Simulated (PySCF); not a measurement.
NICS in isomers of C6H8N2.

NICS is the negative of the GIAO shielding at a point without a nucleus: at the ring centre (0) and 1 Å above and below it (1); zz is the component along the ring normal. Level: GIAO PBE0/pcSseg-1 (PySCF, non-relativistic, gas phase) on the GFN2-xTB geometries, one conformer each. Atom numbers follow the mapped SMILES.

**Question.** Order these rings by mean NICS(1)zz, lowest (most negative) first (ppm).
A. ring C6–C7–C8 in `[H]/[N:5]=[C:4](\[CH2:3][C:2]#[N:1])[CH:6]1[CH2:7][CH2:8]1`
B. ring C3–C4–C5–C6–C7–C8 in `[NH2:1][NH:2][c:3]1[cH:4][cH:5][cH:6][cH:7][cH:8]1`
C. ring C1–N2–N3–C4–C5 in `[cH:1]1[n:2][nH:3][cH:4][c:5]1[CH:6]1[CH2:7][CH2:8]1`

**Answer.** C (-30.9), B (-26.0), A (-22.8).

| SMILES | ring | NICS(0) | NICS(1) | NICS(1)zz | HOMA | rms pucker (Å) | ring atoms with four or more neighbours |
| --- | --- | --- | --- | --- | --- | --- | --- |
| c1n[nH]cc1C1CC1 | 5-membered ring with 2 N; formal bonds all aromatic | -13.9 | -12.0 | -30.9 | 0.95 | 0.00 | 0 |
| NNc1ccccc1 | 6-membered carbocycle; formal bonds all aromatic | -8.4 | -10.5 | -26.0 | 0.99 | 0.00 | 0 |
| [H]/N=C(\CC#N)C1CC1 | 3-membered carbocycle; formal bonds all single | -44.6 | -8.1 | -22.8 | – | 0.00 | 3 |

NICS(0) gives another order. The isotropic NICS(1) gives the same order. HOMA uses Krygowski's 1993 parameters; it is left out where a ring has a four-coordinate atom, a triple bond, no multiple bond or a kind of bond without parameters. NICS(1) and NICS(1)zz are means over the two faces.

Cost: 3 timed runs behind this (PBE0/pcSseg-1 NMR shielding; inputs of 16 atoms) took 27 s to 2 min of wall time each, on one thread of Intel Xeon at 2.5 GHz (where recorded). Some hosts were shared with other jobs, which can slow a run.
